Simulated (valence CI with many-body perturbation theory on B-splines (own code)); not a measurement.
E1 transitions of Mt XCVII

Computed by configuration interaction combined with many-body perturbation theory (CI+MBPT): three valence electrons over a frozen Dirac-Fock core [Ne], radial functions for each j: 11 s, 11 p, 10 d, 8 f, 5 g, 2 h, with the one-electron correlation potential Σ1, the two-electron term Σ2, the three-electron term Σ3, Breit, model QED; selected CI, second order for the rest, scaled by the run's own slope (own B-spline code, finite nucleus).

No measured spectrum was set against this ion. As an estimate, large intervals hold to a few tenths of a per cent, small ones and those within an open d or f shell to about a per cent.

Lines 1 to 50 of 568 in falling wavelength, among levels below 84495 × 10³ cm⁻¹, chosen from the strongest by gf and those to the six lowest levels. Wavelengths and rates use the calculated energies. Electric multipoles are in the length gauge, E1 and E2 with the static RPA response of the core. Weak lines are less certain than strong ones. Lines between different terms over intervals too small for the method are left out, as are lines whose strength nearly cancels. The highest levels of a list are the least certain.

Levels are named by their leading jj configuration (3d3/2^4 stands for four electrons in 3d with j = 3/2), which in mixed levels can hold well under half, so a name can repeat and another be missing. Letters in brackets count levels of one name in rising energy.

```csv
λ vac (Å),Upper,Lower,A (s⁻¹),S (a.u.) with core polarisation,S without
74.30,(3s^2 4f7/2) J=7/2,(3s^2 4d5/2) J=5/2,4.38e+10,7.10e-02,7.10e-02
73.06,(3s 3p1/2 4f7/2) J=9/2,(3s 3p1/2 4d5/2) J=7/2,5.97e+10,1.15e-01,1.15e-01
72.46,(3s 3p1/2 4f7/2) J=7/2 [a],(3s 3p1/2 4d5/2) J=5/2 [a],5.79e+10,8.69e-02,8.70e-02
71.50,(3s 3p1/2 4f7/2) J=7/2 [b],(3s 3p1/2 4d5/2) J=5/2 [b],5.60e+10,8.08e-02,8.09e-02
47.03,(3s 3p1/2 3p3/2) J=3/2 [a],(3s^2 3p3/2) J=3/2,3.98e+09,8.17e-04,8.27e-04
44.76,(3s 3p1/2 4f5/2) J=7/2,(3s 3p1/2 4d3/2) J=5/2,2.40e+11,8.49e-02,8.52e-02
43.58,(3s 3p1/2 4f5/2) J=3/2,(3s 3p1/2 4d3/2) J=1/2,1.31e+11,2.15e-02,2.15e-02
43.44,(3s 3p1/2 4f5/2) J=5/2 [a],(3s 3p1/2 4d3/2) J=3/2 [a],2.45e+11,5.94e-02,5.95e-02
43.12,(3s 3p1/2 3d3/2) J=3/2 [a],(3s 3p1/2 3p3/2) J=3/2 [b],3.31e+09,5.24e-04,5.29e-04
42.82,(3s 3p1/2 4f5/2) J=5/2 [b],(3s 3p1/2 4d3/2) J=3/2 [b],2.16e+11,5.02e-02,5.02e-02
42.60,(3s 3p1/2 4d5/2) J=7/2,(3s^2 4d5/2) J=5/2,1.79e+11,5.47e-02,5.50e-02
42.04,(3s 3p1/2 3p3/2) J=5/2,(3s^2 3p3/2) J=3/2,4.08e+10,8.97e-03,9.08e-03
41.08,(3s 3p1/2 4d3/2) J=5/2,(3s^2 4d3/2) J=3/2,2.77e+11,5.68e-02,5.71e-02
41.02,(3p1/2 3d5/2^2) J=9/2,(3s 3d5/2^2) J=7/2,7.23e+10,2.46e-02,2.49e-02
40.65,(3s 3p1/2 4f5/2) J=5/2 [b],(3s^2 4f5/2) J=5/2,9.78e+10,1.94e-02,1.96e-02
40.01,(3s 3p1/2 3d3/2) J=3/2 [a],(3s 3p1/2 3p3/2) J=5/2,3.51e+09,4.44e-04,4.50e-04
39.08,(3s 3p1/2 3p3/2) J=3/2 [b],(3s^2 3p3/2) J=3/2,6.55e+10,7.72e-03,7.80e-03
38.77,(3s 3p1/2^2) J=1/2,(3s^2 3p1/2) J=1/2,1.05e+11,6.03e-03,6.10e-03
38.56,(3s 3p1/2 3d3/2) J=5/2,(3s 3p1/2 3p3/2) J=3/2 [b],3.03e+10,5.14e-03,5.20e-03
37.97,(3p1/2^2 3p3/2) J=3/2,(3s 3p1/2 3p3/2) J=3/2 [b],9.33e+10,1.01e-02,1.02e-02
37.24,(3p1/2 3d5/2^2) J=7/2,(3s 3d5/2^2) J=9/2,9.89e+10,2.02e-02,2.04e-02
37.17,(3p1/2 3d3/2 3d5/2) J=7/2 [b],(3s 3d3/2 3d5/2) J=9/2,8.79e+10,1.78e-02,1.80e-02
36.34,(3s 3p1/2 3d3/2) J=3/2 [a],(3s 3p1/2 3p3/2) J=3/2 [a],2.27e+10,2.15e-03,2.17e-03
36.21,(3s 3p1/2 4d5/2) J=5/2 [b],(3s 3p1/2 4p3/2) J=3/2 [b],5.98e+11,8.40e-02,8.42e-02
36.05,(3s 3p1/2 3d3/2) J=5/2,(3s 3p1/2 3p3/2) J=5/2,2.12e+10,2.94e-03,2.97e-03
36.01,(3s 3p1/2 4d5/2) J=5/2 [a],(3s 3p1/2 4p3/2) J=3/2 [a],7.19e+11,9.95e-02,9.96e-02
35.94,(3s 3p1/2 3p3/2) J=1/2,(3s^2 3p3/2) J=3/2,7.61e+10,3.49e-03,3.53e-03
35.55,(3s^2 4d5/2) J=5/2,(3s^2 4p3/2) J=3/2,8.25e+11,1.10e-01,1.10e-01
35.54,(3p1/2^2 3p3/2) J=3/2,(3s 3p1/2 3p3/2) J=5/2,1.36e+11,1.21e-02,1.22e-02
35.45,(3p1/2 3p3/2 3d5/2) J=7/2 [a],(3s 3p3/2 3d5/2) J=9/2,1.15e+11,2.02e-02,2.04e-02
35.42,(3s 3p1/2 4d5/2) J=7/2,(3s 3p1/2 4p3/2) J=5/2,5.46e+11,9.57e-02,9.57e-02
35.27,(3s 3p1/2 4d5/2) J=5/2 [b],(3s 3p1/2 4p3/2) J=5/2,1.76e+11,2.29e-02,2.30e-02
35.22,(3p1/2^2 3d5/2) J=5/2,(3s 3p1/2 3d5/2) J=7/2,1.54e+11,1.99e-02,2.01e-02
34.96,(3p1/2 3p3/2 3d5/2) J=9/2,(3s 3p3/2 3d5/2) J=9/2,8.04e+10,1.70e-02,1.71e-02
34.58,(3s 3p1/2 4d5/2) J=3/2,(3s 3p1/2 4p3/2) J=1/2,6.13e+11,5.00e-02,5.02e-02
34.37,(3s 3p1/2 4d5/2) J=3/2,(3s 3p1/2 4p3/2) J=3/2 [b],3.17e+11,2.54e-02,2.55e-02
33.32,(3s 3p1/2 3d3/2) J=1/2,(3s 3p1/2 3p3/2) J=3/2 [b],7.06e+09,2.58e-04,2.62e-04
32.62,(3p1/2^2 3p3/2) J=3/2,(3s 3p1/2 3p3/2) J=3/2 [a],2.12e+10,1.45e-03,1.47e-03
31.16,(3s 3p1/2 3d3/2) J=3/2 [b],(3s 3p1/2 3p3/2) J=3/2 [b],1.77e+09,1.06e-04,1.07e-04
29.50,(3s 3p1/2 3d3/2) J=3/2 [b],(3s 3p1/2 3p3/2) J=5/2,3.81e+10,1.93e-03,1.96e-03
29.12,(3s 3p1/2 3d3/2) J=1/2,(3s 3p1/2 3p3/2) J=3/2 [a],1.36e+10,3.33e-04,3.36e-04
16.04,(3p3/2 3d5/2^2) J=5/2 [a],(3p3/2^2 3d5/2) J=3/2,7.10e+11,8.68e-03,8.75e-03
16.03,(3p1/2 3d5/2^2) J=9/2,(3s 3d3/2 3d5/2) J=7/2 [b],4.94e+11,1.00e-02,1.01e-02
15.54,(3s 3d5/2^2) J=5/2,(3s 3p3/2 3d5/2) J=3/2 [b],6.69e+11,7.44e-03,7.49e-03
15.48,(3s 3d5/2^2) J=9/2,(3s 3p3/2 3d5/2) J=7/2 [b],5.95e+11,1.09e-02,1.10e-02
15.42,(3d3/2 3d5/2^2) J=7/2 [a],(3p3/2 3d3/2 3d5/2) J=5/2 [c],1.45e+12,2.10e-02,2.12e-02
15.40,(3p1/2 3d3/2 3d5/2) J=7/2 [b],(3s 3d3/2^2) J=5/2,6.64e+11,9.57e-03,9.64e-03
15.36,(3p1/2 3d5/2^2) J=9/2,(3s 3d3/2 3d5/2) J=7/2 [a],9.25e+11,1.65e-02,1.67e-02
15.33,(3s 3d5/2^2) J=7/2,(3s 3p3/2 3d5/2) J=5/2 [b],3.16e+12,4.49e-02,4.53e-02
15.28,(3d3/2 3d5/2^2) J=9/2,(3p3/2 3d3/2 3d5/2) J=7/2 [c],2.81e+12,4.94e-02,4.98e-02
```

Cost: the run behind this needed 83 s of wall time on one thread of Arm Neoverse V1. The host was shared with other jobs.
